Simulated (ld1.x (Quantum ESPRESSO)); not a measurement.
An odd input for ld1.x (Quantum ESPRESSO) 7.5 (americium (Am))

Command:

```bash
ld1.x < Am.in > Am.out
```

Input:

```
&input
   title='Am', zed=95., rel=1, dft='PZ', iswitch=3,
   config='[Rn] 5f7 6d0 7s2 7p0',
   nld=4, rlderiv=3.95, eminld=-6.0, emaxld=5.0, deld=0.02
 /
 &inputp
   pseudotype=3, lpaw=.true., tm=.true., lloc=-2, rcloc=1.95,
   nlcc=.true., new_core_ps=.true., rcore=1.60,
   which_augfun='GAUSS', rmatch_augfun=0.10,
   file_pseudopw='Am.UPF', file_wfcaegen='ae.wfc', file_wfcncgen='nc.wfc', file_beta='beta', file_chi='chi', file_wfcusgen='us.wfc'
 /
8
6S  1  0   2.00   0.00  1.75  2.00  0.0
7S  2  0   2.00   0.00  1.75  2.00  0.0
6P  2  1   6.00   0.00  2.85  3.30  0.0
7P  3  1   0.00   0.00  2.85  3.30  0.0
6D  3  2   0.00   0.00  3.20  3.65  0.0
6D  3  2   0.00   0.30  3.20  3.65  0.0
5F  4  3   7.00   0.00  1.50  1.75  0.0
5F  4  3   0.00   0.60  1.50  1.75  0.0
 &test
   configts(1)='5f7 6s2 6p6 6d0 7s2 7p0'
 /
```

Output (end):

```
     s(5P/5P) =  1.000000  <r> =   0.7063  <r2> =    0.5600  r(max) =   0.6677
     s(4D/4D) =  1.000000  <r> =   0.3407  <r2> =    0.1335  r(max) =   0.3154
     s(6S/6S) =  1.000000  <r> =   1.3837  <r2> =    2.1415  r(max) =   1.2632
     s(5D/5D) =  1.000000  <r> =   0.8243  <r2> =    0.7718  r(max) =   0.7472
     s(4F/4F) =  1.000000  <r> =   0.3339  <r2> =    0.1301  r(max) =   0.2715
     s(6P/6P) =  1.000000  <r> =   1.7465  <r2> =    3.4480  r(max) =   1.5237
     s(5F/5F) =  1.000000  <r> =   1.3677  <r2> =    2.4250  r(max) =   0.9595
     s(6D/6D) =  1.000000  <r> =   3.6446  <r2> =   16.5171  r(max) =   2.4501
     s(7S/7S) =  1.000000  <r> =   4.0255  <r2> =   18.3991  r(max) =   3.3910
     s(7P/7P) =  1.000000  <r> =   6.2121  <r2> =   44.4658  r(max) =   5.1224

     ------------------------ End of All-electron run ------------------------

     --------------------- Generating PAW atomic setup --------------------

      Generating local potential from pseudized AE potential:
      Matching radius rcloc =   1.9500
      Enforcing V''(0)=0 (lloc=-2)

      Local pseudo, rcloc= 1.956 Estimated cut-off energy=     8.45 Ry

      Computing core charge for nlcc:

       r > 1.60 : true rho core
      Core charge pseudized with two Bessel functions
      Integrated core pseudo-charge :   7.20
      Wfc-us  6S rcutus= 2.006  Estimated cut-off energy=    13.47 Ry
      Wfc-us  7S rcutus= 2.006  Estimated cut-off energy=    26.04 Ry
      Wfc-us  6P rcutus= 3.307  Estimated cut-off energy=     8.09 Ry
      Wfc-us  7P rcutus= 3.307  Estimated cut-off energy=    15.13 Ry
      Wfc-us  6D rcutus= 3.655  Estimated cut-off energy=     8.54 Ry
      Wfc-us  6D rcutus= 3.655  Estimated cut-off energy=    11.40 Ry
      Wfc-us  5F rcutus= 1.770  Estimated cut-off energy=    50.65 Ry
      Wfc-us  5F rcutus= 1.770  Estimated cut-off energy=    60.30 Ry

     Required augmentation: GAUSS   radius:    0.100000
     Message from routine us2paw:
     GAUSS augmentation functions are ususally harder than BESSEL; use BESSEL instead unless you have discontinuity in local potential

 %%%%%%%%%%%%%%%%%%%%%%%%%%%%%%%%%%%%%%%%%%%%%%%%%%%%%%%%%%%%%%%%%%%%%%%%%%%%%%
     Error in routine ld1_to_paw (503):
     norm of augm. func. is too small
 %%%%%%%%%%%%%%%%%%%%%%%%%%%%%%%%%%%%%%%%%%%%%%%%%%%%%%%%%%%%%%%%%%%%%%%%%%%%%%

     stopping ...
```

Problem. This input was made by a single change from one that runs to its end. What was changed?

Solution. The change: augmentation radius set to 0.10 bohr. The program stops during the generation: "ld1_to_paw: norm of augm. func. is too small". Messages: GAUSS augmentation functions are ususally harder than BESSEL; use BESSEL instead unless you have discontinuity in local potential.

Timing: of two timed runs behind this (1 unconverged or failed), the shorter lasted 0.32 s of wall time and the longer 3 s, on one thread (processor not recorded).
